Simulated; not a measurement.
Reactions of `NC=CF`.

Isolated molecules relaxed with PBE0-D4/def2-TZVP; ΔE leaves out vibrations. CCSD(T)/CBS adds triple-zeta CCSD(T) − MP2 to the extrapolated MP2 energy (def2 sets, frozen cores). This one scheme is used for every species, atoms too. Double bonds are as drawn, so ΔE can hold a change between cis and trans. Functionals use def2-TZVPP. No spin–orbit coupling; open shells (•) take unrestricted orbitals. Spin–orbit coupling would lower the free atoms: a little for C, F. For Br outer-core shells are correlated without core-valence functions, so the limit isn't a true one: a few kJ/mol of doubt a bond, and 10 to 20 or more in all where bonds break to atoms. Scalar relativity is left out up to krypton. Each species was taken in one conformer, which may not be the lowest.

```tsv
reaction	CCSD(T)/CBS(def2) (eV)
`N/C=C\F` → `C=NCF`	0.08
`N/C=C\F` + HCl → `F/C=C/Cl` + NH₃	0.20
`N/C=C\F` → `N=CCF`	-0.03
`N/C=C\F` → 2 C• + F• + 4 H• + N•	32.23
`N/C=C\F` + NH₃ → `N/C=C\N` + H–F	?
`N/C=C\F` + HBr → `F/C=C/Br` + NH₃	?
`N/C=C\F` + CH₃OH → `CO/C=C/N` + H–F	-0.15
```

Q: Fill in the missing values. (Best estimate.)

A: the program gave: `N/C=C\F` + NH₃ → `N/C=C\N` + H–F: -0.28 eV; `N/C=C\F` + HBr → `F/C=C/Br` + NH₃: +0.12 eV.

Largest T1 diagnostic: 0.012, for `N/C=C\F`.

Wall times of runs on species here (2 to 12 atoms): PBE0-D4/def2-TZVPP single point (12 runs), 0.15 to 3.6 s each; PBE0-D4/def2-TZVP vibrational analysis (12 runs), 1.2 s to 2.2 min each. They ran on 2 to 4 threads of various AMD EPYC, Arm Neoverse and Intel Xeon processors (where recorded). Some hosts were shared, so the times are rough. The program was a development build.
